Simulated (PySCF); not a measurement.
Job file and geometry (Å, from PBE0-D3(BJ)/def2-SVP) of an NMR shielding run on SMILES C[N]1(C)CC[N](C)(C)->[W]<-1(=[O])(=[O])([Cl])[Cl], C6H16Cl2N2O2W, PySCF 2.14.0, density-fitted response routines, GIAO PBE0/pcSseg-1 W:def2-TZVP NMR shielding, core potentials past Kr, else non-relativistic, gas phase; density fitting, a coarse starting grid and PySCF grid level 2 are the driver's defaults:

```
$ OMP_NUM_THREADS=2 python probes_run.py task.json out

{"job": {"kind": "nmr", "xc": "PBE0", "basis": {"default": "pcSseg-1", "W": "def2-TZVP"}}, "charge": 0, "multiplicity": 1}
W     -1.395907    -1.409031    -0.007623
Cl    -1.120800    -1.082501     2.315623
Cl    -1.058827    -1.113511    -2.327469
O     -3.082601    -1.183732    -0.042951
O     -1.145209    -3.092398     0.014171
N      1.126029    -1.012429    -0.006524
C      1.773221    -1.300244     1.280424
C      1.759212    -1.887553    -1.004271
C      1.318564     0.399525    -0.370226
C      0.379904     1.323185     0.383314
N     -1.027761     1.116687     0.009614
C     -1.314768     1.769786    -1.274855
C     -1.915743     1.734885     1.005673
H      2.868933    -1.190081     1.181861
H      1.540277    -2.328010     1.586693
H      1.409974    -0.631888     2.066751
H      2.849441    -1.707884    -1.035865
H      1.327800    -1.709512    -1.994596
H      1.574472    -2.934507    -0.730293
H      1.147447     0.491548    -1.452285
H      2.365900     0.702888    -0.181724
H      0.672267     2.374947     0.202566
H      0.467052     1.146881     1.464977
H     -1.220279     2.866008    -1.166796
H     -2.336942     1.525390    -1.590680
H     -0.635611     1.421812    -2.058741
H     -1.749559     2.827067     1.042584
H     -2.959074     1.538504     0.725947
H     -1.736930     1.301979     1.995230
```

Q: What does the program print?

A: 
```
coarse grid: 112800 points
cycle   1  E = -1484.2976127580  dE = -1.900e+01  |g| = 1.814e+00  |ddm| = 9.207e+00
cycle   2  E = -1475.9886002028  dE =  8.309e+00  |g| = 6.249e+00  |ddm| = 4.433e+00
cycle   3  E = -1484.9136688910  dE = -8.925e+00  |g| = 5.454e-01  |ddm| = 3.755e+00
cycle   4  E = -1484.9566779242  dE = -4.301e-02  |g| = 3.255e-01  |ddm| = 9.257e-01
cycle   5  E = -1484.9770289308  dE = -2.035e-02  |g| = 1.066e-01  |ddm| = 3.462e-01
cycle   6  E = -1484.9792556468  dE = -2.227e-03  |g| = 3.209e-02  |ddm| = 8.032e-02
cycle   7  E = -1484.9794069876  dE = -1.513e-04  |g| = 1.603e-02  |ddm| = 1.685e-02
cycle   8  E = -1484.9794367644  dE = -2.978e-05  |g| = 1.024e-02  |ddm| = 1.130e-02
cycle   9  E = -1484.9794556633  dE = -1.890e-05  |g| = 2.293e-03  |ddm| = 6.197e-03
cycle  10  E = -1484.9794566339  dE = -9.707e-07  |g| = 6.872e-04  |ddm| = 1.872e-03
final grid: 236688 points
cycle  11  E = -1484.9797917239  dE = -2.528e-08  |g| = 1.691e-03  |ddm| = 5.672e-03
cycle  12  E = -1484.9797869105  dE =  4.813e-06  |g| = 5.400e-03  |ddm| = 3.692e-03
cycle  13  E = -1484.9797922211  dE = -5.311e-06  |g| = 3.506e-04  |ddm| = 2.858e-03
cycle  14  E = -1484.9797922503  dE = -2.913e-08  |g| = 4.604e-05  |ddm| = 3.445e-04
cycle  15  E = -1484.9797922507  dE = -4.115e-10  |g| = 2.459e-05  |ddm| = 6.220e-05
converged SCF energy = -1484.9797922507

GIAO shielding tensors (ppm)
atom      isotropic    diamagn.    paramagn.     s11        s22        s33       span
  0 W          nan         nan         nan        nan        nan        nan        nan
  1 Cl     771.798    1153.024    -381.226    607.663    813.545    894.187    286.524
  2 Cl     772.654    1153.029    -380.375    608.675    813.688    895.597    286.922
  3 O     -597.093     394.788    -991.881  -1219.759   -480.992    -90.528   1129.232
  4 O     -596.993     394.802    -991.795  -1220.205   -480.087    -90.688   1129.517
  5 N      209.601     318.533    -108.932    189.993    212.008    226.803     36.810
  6 C      133.634     249.076    -115.442    103.185    126.656    171.060     67.875
  7 C      132.303     247.695    -115.392    104.051    113.656    179.202     75.150
  8 C      127.577     251.459    -123.882    101.191    115.404    166.137     64.946
  9 C      127.521     251.476    -123.955    101.166    115.264    166.134     64.967
 10 N      209.511     318.516    -109.005    189.985    211.906    226.642     36.658
 11 C      133.560     249.067    -115.508    103.025    126.646    171.009     67.984
 12 C      132.243     247.686    -115.443    103.889    113.702    179.139     75.250
 13 H       29.833      30.771      -0.938     26.050     27.511     35.938      9.888
 14 H       28.422      31.348      -2.926     24.095     26.627     34.545     10.450
 15 H       28.043      32.370      -4.326     23.156     28.836     32.137      8.982
 16 H       29.527      29.847      -0.319     26.018     26.706     35.858      9.840
 17 H       27.541      31.368      -3.827     20.739     29.260     32.624     11.884
 18 H       28.210      30.297      -2.087     24.245     25.471     34.913     10.667
 19 H       28.501      34.569      -6.068     26.016     28.084     31.402      5.387
 20 H       29.777      33.479      -3.702     25.391     29.020     34.921      9.530
 21 H       29.777      33.485      -3.708     25.394     29.021     34.914      9.520
 22 H       28.502      34.572      -6.070     26.016     28.090     31.400      5.385
 23 H       29.834      30.777      -0.942     26.049     27.519     35.934      9.885
 24 H       28.419      31.347      -2.928     24.079     26.641     34.536     10.457
 25 H       28.049      32.366      -4.317     23.168     28.843     32.136      8.968
 26 H       29.526      29.845      -0.319     26.014     26.714     35.851      9.837
 27 H       28.208      30.277      -2.069     24.248     25.463     34.913     10.665
 28 H       27.550      31.361      -3.811     20.760     29.271     32.619     11.858
```

Q: Turn these shieldings into chemical shifts. References, each an isolated molecule treated in the same way: 35Cl (σref 943.27) vs HCl; 17O (σref 334.56) against H2O; 15N (σref 265.67) against NH3; TMS for 13C (σref 184.41) and 1H (σref 31.27).

A: Averaging equivalent atoms: Cl 1/2: 171; O 3/4: 931.6; N 5/10: 56.1; C 8/9: 56.9; C 6/7/11/12: 51.5; H 13/14/15/16/17/18/23/24/25/26/27/28: 2.67; H 19/20/21/22: 2.13 ppm. No reference was computed at this level for W. Unscaled 17O shifts of doubly bonded oxygen tend to come out too high, by tens of ppm or more. Experimental scales use liquid or dissolved standards, which lie at an offset from isolated NH3 (liquid NH3: subtract about 20 ppm) and H2O (liquid H2O: subtract about 36 ppm).

W is described by an effective core potential, so it has no shielding of its own here; spin–orbit effects on the atoms bonded to it, which can be large, are absent, and the values of these neighbours are rough. The averaged H atoms aren't alike in the static structure (σ from 28 to 30 ppm); the average presumes fast exchange among these sites.

Size and cost of the density-fitted run: 338 basis functions; peak memory 2.7 GiB.

Cost: the PBE0/pcSseg-1 W:def2-TZVP NMR shielding run behind this (29 atoms in its input) took 1.7 min on 2 threads of Intel Xeon 6975P-C. The host was shared, so the time is rough.
